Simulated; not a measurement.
The multiplicity was assumed; other spin states weren't computed. def2 core potentials replace the inner electrons of Zr.

Species: Zr2O4 started as a ring (charge 0, multiplicity 1).

Method: PBE-D3(BJ)/def2-SVP. No frequencies were computed at this level.

Input:
```yaml
crystal:
  periodic: [false, false, false]
  atoms:
    - { symbol: Zr, position_ang: [1.49003, 0.003832, -0.102964] }
    - { symbol: Zr, position_ang: [-1.489922, -0.003831, 0.102956] }
    - { symbol: O, position_ang: [-0.003115, 1.335369, 0.005402] }
    - { symbol: O, position_ang: [0.003236, -1.335368, -0.005585] }
    - { symbol: O, position_ang: [2.354968, -0.000509, 1.435395] }
    - { symbol: O, position_ang: [-2.355197, 0.000507, -1.435205] }
basis:
  gaussian: { orbitals: def2-svp }
hamiltonian:
  xc: pbe
  dispersion: d3bj
relax:
  max_steps: 150
```

Output:

```
Functional definition: PBE
1128 factors; their error is unknown
mean field evaluation 1: about -10708.4830 eV, gradient 1.3e2 eV
mean field evaluation 2: about -10043.2936 eV, gradient 4.4e2 eV
mean field evaluation 4: about -10740.2240 eV, gradient 3.6e1 eV
mean field evaluation 8: about -10742.9946 eV, gradient 1.4e0 eV
mean field evaluation 16: about -10742.9752 eV, gradient 1.9e-3 eV
mean field -10742.97517859 eV, -394.7970559632 hartree, gradient 4.1e-5 eV, S^2 0.000000; 0 other end points of the search recorded, 0 dependent functions left out
reference -10742.97523415 eV, -394.7970580049 hartree; 28, 28 occupied and 90, 90 virtual orbitals, 1128 factors
relax step   1: F+E_penalty+E_count = -10743.13222844 eV  Δ(F+E_penalty+E_count) = +0.000e0 eV  max|allowed force component| = 5.539e-1 eV/Å  Δτ_max = 0.0000 Å  (32 SCF iters, accepted)
these checks for a lower state are left out or cut short: starts, cluster_reference, orbital_swaps, neighbouring_geometries, increment
1128 factors; their error is unknown
mean field -10742.95328766 eV, -394.7962514862 hartree, gradient 6.5e-6 eV, S^2 0.000000; 0 other end points of the search recorded, 0 dependent functions left out
reference -10742.95334221 eV, -394.7962534910 hartree; 28, 28 occupied and 90, 90 virtual orbitals, 1128 factors
relax step   2: F+E_penalty+E_count = -10743.10966347 eV  Δ(F+E_penalty+E_count) = +2.256e-2 eV  max|allowed force component| = 9.291e-1 eV/Å  Δτ_max = 0.0608 Å  (32 SCF iters, rejected (line search))
these checks for a lower state are left out or cut short: starts, cluster_reference, orbital_swaps, neighbouring_geometries, increment
1128 factors; their error is unknown
mean field evaluation 32: about -10742.9938 eV, gradient 5.6e-5 eV
mean field -10742.99381794 eV, -394.7977409465 hartree, gradient 1.9e-5 eV, S^2 0.000000; 0 other end points of the search recorded, 0 dependent functions left out
reference -10742.99387324 eV, -394.7977429787 hartree; 28, 28 occupied and 90, 90 virtual orbitals, 1128 factors
relax step   3: F+E_penalty+E_count = -10743.15087435 eV  Δ(F+E_penalty+E_count) = -1.865e-2 eV  max|allowed force component| = 2.885e-1 eV/Å  Δτ_max = 0.0296 Å  (32 SCF iters, accepted)
these checks for a lower state are left out or cut short: starts, cluster_reference, orbital_swaps, neighbouring_geometries, increment
1128 factors; their error is unknown
mean field -10742.99580659 eV, -394.7978140283 hartree, gradient 1.1e-5 eV, S^2 0.000000; 0 other end points of the search recorded, 0 dependent functions left out
reference -10742.99586184 eV, -394.7978160586 hartree; 28, 28 occupied and 90, 90 virtual orbitals, 1128 factors
relax step   4: F+E_penalty+E_count = -10743.15278219 eV  Δ(F+E_penalty+E_count) = -1.908e-3 eV  max|allowed force component| = 1.975e-2 eV/Å  Δτ_max = 0.0060 Å  (33 SCF iters, accepted)
these checks for a lower state are left out or cut short: starts, cluster_reference, orbital_swaps, neighbouring_geometries, increment
1128 factors; their error is unknown
mean field -10742.99581520 eV, -394.7978143445 hartree, gradient 6.5e-5 eV, S^2 0.000000; 0 other end points of the search recorded, 0 dependent functions left out
reference -10742.99587044 eV, -394.7978163745 hartree; 28, 28 occupied and 90, 90 virtual orbitals, 1128 factors
relax step   5: F+E_penalty+E_count = -10743.15279770 eV  Δ(F+E_penalty+E_count) = -1.551e-5 eV  max|allowed force component| = 7.386e-4 eV/Å  Δτ_max = 0.0004 Å  (22 SCF iters, accepted)
1128 factors; their error is unknown
mean field evaluation 64: about -10742.9958 eV, gradient 2.2e-3 eV
mean field -10742.99581520 eV, -394.7978143445 hartree, gradient 6.5e-5 eV, S^2 0.000000; 1 other end points of the search recorded, 0 dependent functions left out
reference -10742.99587044 eV, -394.7978163745 hartree; 28, 28 occupied and 90, 90 virtual orbitals, 1128 factors
Total energy: -10743.15285294 eV, -394.8035853751 hartree
Atom 0 at     1.494861     0.003899    -0.106777 Å, force    -0.000311    -0.000007    -0.000739 eV/Å
Atom 1 at    -1.494819    -0.003899     0.106780 Å, force     0.000229     0.000006     0.000697 eV/Å
Atom 2 at    -0.003008     1.307447     0.005360 Å, force     0.000048    -0.000058     0.000052 eV/Å
Atom 3 at     0.003043    -1.307447    -0.005437 Å, force     0.000027     0.000058     0.000025 eV/Å
Atom 4 at     2.363878    -0.000498     1.443192 Å, force    -0.000321     0.000010     0.000249 eV/Å
Atom 5 at    -2.363955     0.000497    -1.443120 Å, force     0.000327    -0.000009    -0.000284 eV/Å
Dipole moment:     0.000085     0.000000     0.000016 e Å
```

Cost: around 40 core-seconds (rough).
